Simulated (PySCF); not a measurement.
PySCF input for C3H5BF2O, SMILES CB(O)/C(F)=C\F, B3LYP/def2-TZVP. Geometry optimised at PBE0-D3(BJ)/def2-SVP. The structure was generated by enumeration; whether it is a known compound was not checked. Other conformers were not sampled.

```python
import numpy as np
from pyscf import gto, scf, dft, lo
from pyscf.data import radii
from pyscf.prop.polarizability import rks as pol

mol = gto.M(
    atom='''
    C    -1.81161134   -0.88925247   -0.00000000
    B    -0.24039707   -0.96305010    0.00000000
    O     0.44900139   -2.12869338    0.00000000
    C     0.66360713    0.32117300    0.00000000
    F     1.99440511    0.13432823   -0.00000000
    C     0.26171819    1.60012586    0.00000000
    F    -1.02209767    1.93654056   -0.00000000
    H    -2.29245175   -1.88032416    0.00000000
    H    -2.17529664   -0.32937006    0.87681625
    H    -2.17529665   -0.32937006   -0.87681625
    H    -0.12681069   -2.89979247   -0.00000000
    H     0.94677915    2.45355685    0.00000000
    ''',
    basis='def2-TZVP',
    charge=0,
    spin=0,
    symmetry=True,
    max_memory=1600,
    verbose=4,
)
mf = dft.RKS(mol, xc='b3lyp').density_fit(auxbasis='def2-universal-jkfit')
mf.grids.level = 3
mf.conv_tol = 1e-10
mf.max_cycle = 100
mf.kernel()
mf.analyze()

# [left out here: the lines that compute and print the populations, bond orders and multipoles]
```

Output:

```
PySCF version 2.14.0

[INPUT] verbose = 4
[INPUT] num. atoms = 12
[INPUT] num. electrons = 54
[INPUT] charge = 0
[INPUT] spin (= nelec alpha-beta = 2S) = 0
[INPUT] symmetry True subgroup None
[INPUT] Mole.unit = angstrom
[INPUT] Symbol           X                Y                Z      unit          X                Y                Z       unit  Magmom
[INPUT]  1 C     -1.811611340000  -0.889252470000   0.000000000000 AA   -3.423449276756  -1.680443623893   0.000000000000 Bohr   0.0
[INPUT]  2 B     -0.240397070000  -0.963050100000   0.000000000000 AA   -0.454284623448  -1.819900933235   0.000000000000 Bohr   0.0
[INPUT]  3 O      0.449001390000  -2.128693380000   0.000000000000 AA    0.848489656649  -4.022647491375   0.000000000000 Bohr   0.0
[INPUT]  4 C      0.663607130000   0.321173000000   0.000000000000 AA    1.254035730009   0.606929008605   0.000000000000 Bohr   0.0
[INPUT]  5 F      1.994405110000   0.134328230000   0.000000000000 AA    3.768879439333   0.253843565498   0.000000000000 Bohr   0.0
[INPUT]  6 C      0.261718190000   1.600125860000   0.000000000000 AA    0.494575700917   3.023799640234   0.000000000000 Bohr   0.0
[INPUT]  7 F     -1.022097670000   1.936540560000   0.000000000000 AA   -1.931484668856   3.659531287512   0.000000000000 Bohr   0.0
[INPUT]  8 H     -2.292451750000  -1.880324160000   0.000000000000 AA   -4.332105961280  -3.553297687803   0.000000000000 Bohr   0.0
[INPUT]  9 H     -2.175296640000  -0.329370060000   0.876816250000 AA   -4.110714889287  -0.622419207032   1.656942574068 Bohr   0.0
[INPUT] 10 H     -2.175296650000  -0.329370060000  -0.876816250000 AA   -4.110714908184  -0.622419207032  -1.656942574068 Bohr   0.0
[INPUT] 11 H     -0.126810690000  -2.899792470000   0.000000000000 AA   -0.239637473767  -5.479813586376   0.000000000000 Bohr   0.0
[INPUT] 12 H      0.946779150000   2.453556850000   0.000000000000 AA    1.789153293949   4.636550477551   0.000000000000 Bohr   0.0

nuclear repulsion = 286.567137808446
[...]
pop of  0 C 5s            0.00004
pop of  0 C 2px           1.18634
pop of  0 C 2py           1.11179
pop of  0 C 2pz           1.11665
pop of  0 C 3px           0.00158
pop of  0 C 3py           0.00238
pop of  0 C 3pz           0.00117
pop of  0 C 4px           0.00058
pop of  0 C 4py           0.00032
pop of  0 C 4pz           0.00005
pop of  0 C 3dxy          0.00050
pop of  0 C 3dyz          0.00104
pop of  0 C 3dz^2         0.00091
pop of  0 C 3dxz          0.00012
pop of  0 C 3dx2-y2       0.00097
pop of  0 C 4dxy          0.00053
pop of  0 C 4dyz          0.00015
pop of  0 C 4dz^2         0.00014
pop of  0 C 4dxz          0.00022
pop of  0 C 4dx2-y2       0.00010
pop of  0 C 4f-3          0.00004
pop of  0 C 4f-2          0.00003
pop of  0 C 4f-1          0.00104
pop of  0 C 4f+0          0.00001
pop of  0 C 4f+1          0.00035
pop of  0 C 4f+2          0.00001
pop of  0 C 4f+3          0.00090
pop of  1 B 1s            1.99966
pop of  1 B 2s            0.74483
pop of  1 B 3s            0.00516
pop of  1 B 4s            0.00039
pop of  1 B 5s            0.00091
pop of  1 B 2px           0.80169
pop of  1 B 2py           0.69356
pop of  1 B 2pz           0.40259
pop of  1 B 3px           0.01253
pop of  1 B 3py           0.00876
pop of  1 B 3pz           0.00226
pop of  1 B 4px           0.00104
pop of  1 B 4py           0.00263
pop of  1 B 4pz           0.00025
pop of  1 B 3dxy          0.00209
pop of  1 B 3dyz          0.00350
pop of  1 B 3dz^2         0.00118
pop of  1 B 3dxz          0.00036
pop of  1 B 3dx2-y2       0.00218
pop of  1 B 4dxy          0.00091
pop of  1 B 4dyz          0.00008
pop of  1 B 4dz^2         0.00016
pop of  1 B 4dxz          0.00035
pop of  1 B 4dx2-y2       0.00106
pop of  1 B 4f-3          0.00031
pop of  1 B 4f-2          0.00006
pop of  1 B 4f-1          0.00068
pop of  1 B 4f+0          0.00036
pop of  1 B 4f+1          0.00049
pop of  1 B 4f+2          0.00013
pop of  1 B 4f+3          0.00064
pop of  2 O 1s            1.99994
pop of  2 O 2s            1.56637
pop of  2 O 3s            0.00332
pop of  2 O 4s            0.00096
pop of  2 O 5s            0.00002
pop of  2 O 2px           1.73924
pop of  2 O 2py           1.41176
pop of  2 O 2pz           1.73230
pop of  2 O 3px           0.00421
pop of  2 O 3py           0.00553
pop of  2 O 3pz           0.00151
pop of  2 O 4px           0.00041
pop of  2 O 4py           0.00017
pop of  2 O 4pz           0.00013
pop of  2 O 3dxy          0.00457
pop of  2 O 3dyz          0.00010
pop of  2 O 3dz^2         0.00314
pop of  2 O 3dxz          0.00205
pop of  2 O 3dx2-y2       0.00127
pop of  2 O 4dxy          0.00023
pop of  2 O 4dyz          0.00000
pop of  2 O 4dz^2         0.00034
pop of  2 O 4dxz          0.00011
pop of  2 O 4dx2-y2       0.00011
pop of  2 O 4f-3          0.00005
pop of  2 O 4f-2          0.00000
pop of  2 O 4f-1          0.00025
pop of  2 O 4f+0          0.00013
pop of  2 O 4f+1          0.00019
pop of  2 O 4f+2          0.00004
pop of  2 O 4f+3          0.00063
pop of  3 C 1s            1.99989
pop of  3 C 2s            0.95741
pop of  3 C 3s            0.00577
pop of  3 C 4s            0.00072
pop of  3 C 5s            0.00015
pop of  3 C 2px           0.72227
pop of  3 C 2py           1.10813
pop of  3 C 2pz           1.02915
pop of  3 C 3px           0.00954
pop of  3 C 3py           0.00648
pop of  3 C 3pz           0.00132
pop of  3 C 4px           0.00066
pop of  3 C 4py           0.00122
pop of  3 C 4pz           0.00007
pop of  3 C 3dxy          0.00323
pop of  3 C 3dyz          0.00115
pop of  3 C 3dz^2         0.00186
pop of  3 C 3dxz          0.00333
pop of  3 C 3dx2-y2       0.00171
pop of  3 C 4dxy          0.00052
pop of  3 C 4dyz          0.00008
pop of  3 C 4dz^2         0.00013
pop of  3 C 4dxz          0.00011
pop of  3 C 4dx2-y2       0.00106
pop of  3 C 4f-3          0.00056
pop of  3 C 4f-2          0.00004
pop of  3 C 4f-1          0.00066
pop of  3 C 4f+0          0.00048
pop of  3 C 4f+1          0.00047
pop of  3 C 4f+2          0.00013
pop of  3 C 4f+3          0.00104
pop of  4 F 1s            1.99996
pop of  4 F 2s            1.82741
pop of  4 F 3s            0.00417
pop of  4 F 4s            0.00056
pop of  4 F 5s            0.00002
pop of  4 F 2px           1.54297
pop of  4 F 2py           1.95373
pop of  4 F 2pz           1.92404
pop of  4 F 3px           0.00121
pop of  4 F 3py           0.00525
pop of  4 F 3pz           0.00179
pop of  4 F 4px           0.00009
pop of  4 F 4py           0.00016
pop of  4 F 4pz           0.00018
pop of  4 F 3dxy          0.00134
pop of  4 F 3dyz          0.00006
pop of  4 F 3dz^2         0.00111
pop of  4 F 3dxz          0.00132
pop of  4 F 3dx2-y2       0.00289
pop of  4 F 4dxy          0.00013
pop of  4 F 4dyz          0.00001
pop of  4 F 4dz^2         0.00013
pop of  4 F 4dxz          0.00009
pop of  4 F 4dx2-y2       0.00029
pop of  4 F 4f-3          0.00007
pop of  4 F 4f-2          0.00000
pop of  4 F 4f-1          0.00001
pop of  4 F 4f+0          0.00002
pop of  4 F 4f+1          0.00008
pop of  4 F 4f+2          0.00004
pop of  4 F 4f+3          0.00011
pop of  5 C 1s            1.99989
pop of  5 C 2s            0.96268
pop of  5 C 3s            0.00665
pop of  5 C 4s            0.00088
pop of  5 C 5s            0.00017
pop of  5 C 2px           0.72534
pop of  5 C 2py           1.07951
pop of  5 C 2pz           1.02777
pop of  5 C 3px           0.01279
pop of  5 C 3py           0.00852
pop of  5 C 3pz           0.00146
pop of  5 C 4px           0.00063
pop of  5 C 4py           0.00114
pop of  5 C 4pz           0.00011
pop of  5 C 3dxy          0.00308
pop of  5 C 3dyz          0.00137
pop of  5 C 3dz^2         0.00178
pop of  5 C 3dxz          0.00284
pop of  5 C 3dx2-y2       0.00341
pop of  5 C 4dxy          0.00065
pop of  5 C 4dyz          0.00006
pop of  5 C 4dz^2         0.00008
pop of  5 C 4dxz          0.00004
pop of  5 C 4dx2-y2       0.00041
pop of  5 C 4f-3          0.00060
pop of  5 C 4f-2          0.00007
pop of  5 C 4f-1          0.00073
pop of  5 C 4f+0          0.00042
pop of  5 C 4f+1          0.00051
pop of  5 C 4f+2          0.00011
pop of  5 C 4f+3          0.00100
pop of  6 F 1s            1.99996
pop of  6 F 2s            1.81970
pop of  6 F 3s            0.00419
pop of  6 F 4s            0.00063
pop of  6 F 5s            0.00002
pop of  6 F 2px           1.56956
pop of  6 F 2py           1.93086
pop of  6 F 2pz           1.90846
pop of  6 F 3px           0.00181
pop of  6 F 3py           0.00358
pop of  6 F 3pz           0.00162
pop of  6 F 4px           0.00017
pop of  6 F 4py           0.00012
pop of  6 F 4pz           0.00020
pop of  6 F 3dxy          0.00179
pop of  6 F 3dyz          0.00012
pop of  6 F 3dz^2         0.00121
pop of  6 F 3dxz          0.00137
pop of  6 F 3dx2-y2       0.00287
pop of  6 F 4dxy          0.00018
pop of  6 F 4dyz          0.00001
pop of  6 F 4dz^2         0.00014
pop of  6 F 4dxz          0.00009
pop of  6 F 4dx2-y2       0.00030
pop of  6 F 4f-3          0.00011
pop of  6 F 4f-2          0.00001
pop of  6 F 4f-1          0.00001
pop of  6 F 4f+0          0.00003
pop of  6 F 4f+1          0.00009
pop of  6 F 4f+2          0.00004
pop of  6 F 4f+3          0.00011
pop of  7 H 1s            0.88974
pop of  7 H 2s            0.00373
pop of  7 H 3s            0.00210
pop of  7 H 2px           0.00026
pop of  7 H 2py           0.00045
pop of  7 H 2pz           0.00003
pop of  8 H 1s            0.85733
pop of  8 H 2s            0.00381
pop of  8 H 3s            0.00242
pop of  8 H 2px           0.00017
pop of  8 H 2py           0.00020
pop of  8 H 2pz           0.00036
pop of  9 H 1s            0.85733
pop of  9 H 2s            0.00381
pop of  9 H 3s            0.00242
pop of  9 H 2px           0.00017
pop of  9 H 2py           0.00020
pop of  9 H 2pz           0.00036
pop of  10 H 1s           0.63204
pop of  10 H 2s           0.00711
pop of  10 H 3s           0.00625
pop of  10 H 2px          0.00103
pop of  10 H 2py          0.00072
pop of  10 H 2pz          0.00140
pop of  11 H 1s           0.85810
pop of  11 H 2s           0.00718
pop of  11 H 3s           0.00344
pop of  11 H 2px          0.00057
pop of  11 H 2py          0.00074
pop of  11 H 2pz          0.00021
 [note: PySCF takes these on meta-Lowdin orbitals]
 ** Mulliken atomic charges  **
charge of    0C =     -0.46383
charge of    1B =      0.30920
charge of    2O =     -0.47908
charge of    3C =      0.14066
charge of    4F =     -0.26922
charge of    5C =      0.15530
charge of    6F =     -0.24936
charge of    7H =      0.10370
charge of    8H =      0.13571
charge of    9H =      0.13571
charge of   10H =      0.35145
charge of   11H =      0.12976
Dipole moment(X, Y, Z, Debye): -1.64407, -0.58907, -0.00000
Mulliken charges [-0.3954  0.1397 -0.369   0.1243 -0.2084  0.0948 -0.1905  0.0918  0.1364
  0.1364  0.3139  0.126 ] spin [0. 0. 0. 0. 0. 0. 0. 0. 0. 0. 0. 0.]
lowdin charges [-0.2585 -0.6849  0.2315 -0.23    0.1968 -0.2341  0.1968  0.1328  0.1533
  0.1533  0.2102  0.1327] spin [0. 0. 0. 0. 0. 0. 0. 0. 0. 0. 0. 0.]
meta_lowdin charges [-0.4638  0.3092 -0.4791  0.1407 -0.2692  0.1553 -0.2494  0.1037  0.1357
  0.1357  0.3514  0.1298] spin [0. 0. 0. 0. 0. 0. 0. 0. 0. 0. 0. 0.]
IAO charges [-0.5872  0.3901 -0.5109  0.1114 -0.2746  0.1383 -0.2596  0.1322  0.1648
  0.1648  0.3701  0.1606] spin [0. 0. 0. 0. 0. 0. 0. 0. 0. 0. 0. 0.]
bond order C1-B2: Mayer 1.036, Wiberg (Lowdin) 1.303
bond order C1-O3: Mayer -0.024, Wiberg (Lowdin) 0.107
bond order B2-O3: Mayer 1.421, Wiberg (Lowdin) 2.004
bond order C1-C4: Mayer -0.018, Wiberg (Lowdin) 0.119
bond order B2-C4: Mayer 1.036, Wiberg (Lowdin) 1.105
bond order O3-C4: Mayer -0.019, Wiberg (Lowdin) 0.123
bond order B2-F5: Mayer 0.005, Wiberg (Lowdin) 0.131
bond order C4-F5: Mayer 0.958, Wiberg (Lowdin) 1.669
bond order B2-C6: Mayer 0.044, Wiberg (Lowdin) 0.291
bond order C4-C6: Mayer 1.722, Wiberg (Lowdin) 1.912
bond order F5-C6: Mayer 0.053, Wiberg (Lowdin) 0.193
bond order C4-F7: Mayer 0.008, Wiberg (Lowdin) 0.166
bond order C6-F7: Mayer 1.032, Wiberg (Lowdin) 1.767
bond order C1-H8: Mayer 0.958, Wiberg (Lowdin) 0.867
bond order B2-H8: Mayer 0.006, Wiberg (Lowdin) 0.118
bond order C1-H9: Mayer 0.946, Wiberg (Lowdin) 0.852
bond order B2-H9: Mayer 0.022, Wiberg (Lowdin) 0.127
bond order C1-H10: Mayer 0.946, Wiberg (Lowdin) 0.852
bond order B2-H10: Mayer 0.022, Wiberg (Lowdin) 0.127
bond order B2-H11: Mayer 0.024, Wiberg (Lowdin) 0.150
bond order O3-H11: Mayer 0.877, Wiberg (Lowdin) 0.938
bond order C4-H12: Mayer -0.030, Wiberg (Lowdin) 0.111
bond order C6-H12: Mayer 0.980, Wiberg (Lowdin) 0.868
dipole / D [-1.6441 -0.5891 -0.    ] traceless quadrupole (Buckingham) / D A [[-7.882   8.6873  0.    ]
 [ 8.6873  8.9604  0.    ]
 [ 0.      0.     -1.0784]]
ESP charges [-0.8389  0.6924 -0.6616 -0.0283 -0.1625 -0.0687 -0.1213  0.1718  0.2044
  0.2044  0.4241  0.1842]
Isotropic polarizability 54.8898120344
Polarizability anisotropy 28.29952848
```

The calculation finished and met its thresholds.

Cost: very roughly 110 core-seconds.
